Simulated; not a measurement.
Reaction (formal exchange of groups at the Si–F bond): `CO[SiH](F)OC` + `C#C` → `C#C[SiH](OC)OC` + H–F

Computed with an electronic-structure code on PBE0-D4/def2-TZVP structures; ΔE is electronic, products minus reactants. CBS: MP2 limit from def2 TZ/QZ plus the TZ coupled-cluster correction, frozen cores. This one scheme is used for every species. DFT in def2-TZVPP. B3LYP here is the variant with VWN-RPA as its local correlation; programs differ in this. Each species was taken in one conformer, which may not be the lowest.

```tsv
level	ΔE (kJ/mol)
B3LYP-D4	119.5
HF/def2-QZVPP	142.7
HF/CBS(def2)	142.9
MP2/CBS(def2)	111.6
```

**Question.** What does CCSD(T)/CBS give? (An estimate is asked.)

**Answer.** Computed: +116.2 kJ/mol. The listed levels differ from it by 3.3, 26.5, 26.7, -4.6 kJ/mol.

Largest T1 diagnostic among the species: 0.013.

The D4 term adds −8.8 kJ/mol with B3LYP and −5.2 kJ/mol with PBE0; it sums over pairs of atoms, weighted by their polarisabilities, and B3LYP, whose exchange is more repulsive, gets the larger term. In def2-TZVPP, CCSD(T) changes the Hartree–Fock value by −24.4 kJ/mol (the triples alone add −4.6 kJ/mol) and MP2 changes it by −29.1 kJ/mol.

CCSD(T)/CBS has its own doubt, a few kJ/mol and more with outer-core shells, so smaller differences from it don't rank the levels.

Wall-clock times of runs on species here (2 to 15 atoms): PBE0-D4/def2-TZVPP single point (4 runs), 0.15 to 4.2 s each on 2 threads, plus one NVIDIA H100 GPU for 2 of the runs; PBE0-D4/def2-TZVP relaxation (4 runs), 0.76 to 47 s each on 2 threads, plus one NVIDIA H100 GPU for 2 of the runs. The processor was AMD EPYC 7R13 (where recorded). Some hosts and some GPUs were shared, so the times are rough. The program was a development build.
